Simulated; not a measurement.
Program: an electronic-structure code.

The input (input.yaml):

```yaml
crystal:
  periodic: [false, false, false]
  atoms:
    - { symbol: C, position_ang: [-0.728575, 0.745008, -0.966674] }
    - { symbol: Si, position_ang: [0.100811, -0.654173, -0.036195] }
    - { symbol: C, position_ang: [0.789666, -0.467615, 1.624891] }
    - { symbol: "N", position_ang: [1.733226, -0.307148, 0.762898] }
    - { symbol: H, position_ang: [-0.354511, 0.802856, -2.009523] }
    - { symbol: H, position_ang: [-0.514634, 1.707843, -0.462552] }
    - { symbol: H, position_ang: [-1.82813, 0.605777, -1.005148] }
    - { symbol: H, position_ang: [-0.031348, -2.014332, -0.642747] }
    - { symbol: H, position_ang: [0.833506, -0.418217, 2.73505] }
basis:
  gaussian: { orbitals: def2-SVP }
hamiltonian:
  xc: pbe
  dispersion: d4
neb:
  order_check: false
  images: 5
  f_tol: 0.05
  max_iterations: 8
  initial_path: idpp
  optimiser: lbfgs
  climbing: true
  final_atoms:
    - { symbol: C, position_ang: [-0.728575, 0.745008, -0.966674] }
    - { symbol: Si, position_ang: [0.100811, -0.654173, -0.036195] }
    - { symbol: C, position_ang: [0.789666, -0.467615, 1.624891] }
    - { symbol: "N", position_ang: [1.733226, -0.307148, 0.762898] }
    - { symbol: H, position_ang: [-0.354511, 0.802856, -2.009523] }
    - { symbol: H, position_ang: [-0.514634, 1.707843, -0.462552] }
    - { symbol: H, position_ang: [-1.82813, 0.605777, -1.005148] }
    - { symbol: H, position_ang: [-0.031348, -2.014332, -0.642747] }
    - { symbol: H, position_ang: [0.833506, -0.418217, 2.73505] }
```

Launched with:

```bash
$ dft run input.yaml --threads 1 --pin off --max-ram 2048MiB --backend cpu --events-out ev --progress --plain --runs-dir out
```

Task: What happens when this is run?

Result: The program refused the input.

```
Error: invalid value for `neb.final_atoms`: is identical to crystal.atoms — the two endpoints must differ for a path to exist
```

Time and hardware: the PBE-D4/def2-SVP path search behind this (9 atoms in its input) lasted 0.06 s of wall time on one thread of Intel Xeon at 2.5 GHz (Skylake/Cascade Lake). The host was shared, so the time is rough. The program was a development build.
